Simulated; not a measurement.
Sm, 62 electrons, occupied as [Kr] 4d10 4f6 5s1 5p6 6s2 5d1 (not the ground configuration).

Calculated with a radial shooting solver on a logarithmic mesh with Libxc functionals: Dirac Kohn-Sham, PBE, spin-unpolarised, spherical densities, point nucleus; open shells fill j = l - 1/2 first.

Energy parts (eV):
| part | energy |
|---|---|
| total | -283896.98 |
| kinetic | 307860.92 |
| electron-nucleus | -695496.47 |
| Hartree | 110166.18 |
| exchange-correlation | -6427.61 |

Orbitals (lengths in bohr, moments of r in powers of bohr; r(max) is where P^2 peaks; r(90%) holds 90 % of the orbital's charge):
orbital	occ.	eigenvalue (eV)	r(max)	r(90%)	<1/r>
1s1/2	2	-46637.65	0.01449	0.0411	68.84
2s1/2	2	-7619.932	0.08230	0.150	16.36
2p1/2	2	-7222.291	0.06237	0.133	16.33
2p3/2	4	-6619.388	0.06800	0.142	14.56
3s1/2	2	-1671.665	0.2338	0.374	5.946
3p1/2	2	-1500.665	0.2209	0.367	5.860
3p3/2	4	-1378.579	0.2329	0.385	5.412
3d3/2	4	-1082.274	0.1857	0.357	5.286
3d5/2	6	-1055.758	0.1891	0.362	5.174
4s1/2	2	-334.7746	0.5399	0.833	2.475
4p1/2	2	-269.2427	0.5458	0.864	2.369
4p3/2	4	-242.4878	0.5714	0.906	2.218
4d3/2	4	-134.7129	0.5832	1.00	1.998
4d5/2	6	-129.9354	0.5916	1.02	1.961
5s1/2	1	-45.9464	1.257	2.01	0.9517
5p1/2	2	-28.1616	1.372	2.30	0.8385
5p3/2	4	-24.4900	1.446	2.44	0.7853
4f5/2	6	-5.8142	0.6112	1.68	1.388
4f7/2	0	-5.2601	0.6163	1.71	1.371
6s1/2	2	-3.9819	3.507	6.06	0.3067
5d3/2	1	-2.8761	2.012	4.60	0.4710
5d5/2	0	-2.6351	2.060	4.76	0.4566
6p1/2	0	-1.4754	4.494	8.33	0.2274
6p3/2	0	-1.2567	4.762	8.85	0.2134

The highest occupied level is 5d3/2 at -2.876 eV. The configuration is held as typed, so some empty levels lie below it. The density falls to 0.001 e/bohr^3 at r = 5.30 bohr. Summed over all electrons, <r^2> = 85.93 bohr^2, which gives a Langevin (diamagnetic) susceptibility term of -68.1 x 10^-6 cm^3/mol.

Cost: the calculation behind this took 0.18 s of wall time on one thread (processor not recorded).
